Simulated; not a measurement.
Gas-phase electronic energies from the program, PBE0-D4/def2-TZVP geometries. CCSD(T)/CBS adds triple-zeta CCSD(T) − MP2 to the extrapolated MP2 energy (def2 sets, frozen cores). This one scheme is used for every species. Functionals use def2-TZVPP. B3LYP here is the variant with VWN-RPA as its local correlation; programs differ in this. For Ge outer-core shells are correlated without core-valence functions, which leaves a few kJ/mol of doubt a bond. Scalar relativity is left out up to krypton. One conformer a species, not always the lowest.

Reaction (formal exchange of groups at a Zn–C bond): `C[CH2][Zn][F]` + `[CH2]1[SiH2][GeH2]1` → `[F][Zn][GeH]1[CH2][SiH2]1` + ethane

```json
{"level": "LDA (SPW92)", "ΔE (kJ/mol)": "-87.7", "difference from CCSD(T)/CBS": "12.2"}
{"level": "revPBE-D4", "ΔE (kJ/mol)": "-94.4", "difference from CCSD(T)/CBS": "5.5"}
{"level": "BLYP-D4", "ΔE (kJ/mol)": "-95.9", "difference from CCSD(T)/CBS": "4.0"}
{"level": "PBE0-D4", "ΔE (kJ/mol)": "-99.7", "difference from CCSD(T)/CBS": "0.2"}
{"level": "PBE", "ΔE (kJ/mol)": "-95.9", "difference from CCSD(T)/CBS": "4.0"}
{"level": "revPBE", "ΔE (kJ/mol)": "-97.1", "difference from CCSD(T)/CBS": "2.8"}
{"level": "B3LYP", "ΔE (kJ/mol)": "-98.9", "difference from CCSD(T)/CBS": "1.0"}
{"level": "r2SCANh", "ΔE (kJ/mol)": "-98.7", "difference from CCSD(T)/CBS": "1.2"}
{"level": "LC-ωPBE", "ΔE (kJ/mol)": "-90.0", "difference from CCSD(T)/CBS": "9.9"}
{"level": "HF/def2-SVP", "ΔE (kJ/mol)": "-108.7", "difference from CCSD(T)/CBS": "-8.8"}
{"level": "HF/def2-TZVPP", "ΔE (kJ/mol)": "-107.2", "difference from CCSD(T)/CBS": "-7.3"}
{"level": "SCS-MP2/def2-TZVPP", "ΔE (kJ/mol)": "-93.7", "difference from CCSD(T)/CBS": "6.2"}
{"level": "CCSD/def2-TZVPP", "ΔE (kJ/mol)": "-94.9", "difference from CCSD(T)/CBS": "5.0"}
{"level": "CCSD(T)/def2-TZVPP", "ΔE (kJ/mol)": "-93.9", "difference from CCSD(T)/CBS": "6.0"}
{"level": "MP2/def2-QZVPP", "ΔE (kJ/mol)": "-97.6", "difference from CCSD(T)/CBS": "2.3"}
{"level": "MP2/CBS(def2)", "ΔE (kJ/mol)": "-100.1", "difference from CCSD(T)/CBS": "-0.2"}
{"level": "CCSD(T)/CBS", "ΔE (kJ/mol)": "-99.9", "difference from CCSD(T)/CBS": "0"}
```

Largest T1 diagnostic among the species: 0.015.

In def2-TZVPP, CCSD(T) changes the Hartree–Fock value by +13.3 kJ/mol (the triples alone add +1.0 kJ/mol) and MP2 changes it by +13.1 kJ/mol. Leaving LDA and LC-ωPBE aside and taking each functional with its dispersion term where it has one, the values, not all of them listed here, spread over 12.0 kJ/mol, from BHLYP-D4 to B97M-V. LDA lies +8.1 kJ/mol from PBE without D4.

CCSD(T)/CBS has its own doubt, a few kJ/mol and more with outer-core shells, so smaller differences from it don't rank the levels.

Wall-clock times of runs on species here (8 to 10 atoms): revPBE-D4/def2-TZVPP single point (4 runs), 0.6 to 2.4 s each on 2 to 4 threads, plus one NVIDIA H100 GPU for one of the runs; CCSD(T)/def2-SVP single point (2 runs), 0.5 to 4.1 s each on 2 to 4 threads; BHLYP-D4/def2-TZVPP single point (4 runs), 0.65 to 3.8 s each on 2 to 4 threads, plus one NVIDIA H100 GPU for one of the runs; B97M-V/def2-TZVPP single point (4 runs), 1.8 to 11 s each on 2 to 4 threads, plus one NVIDIA H100 GPU for one of the runs; CCSD(T)/def2-TZVPP single point (2 runs), 6 to 81 s each on 2 to 4 threads; CCSD(T)/def2-QZVPP single point, 4.8 min on 2 threads. They ran on AMD EPYC 7R13 or Arm Neoverse V1 (where recorded). Some hosts and some GPUs were shared, and the program was a development build.
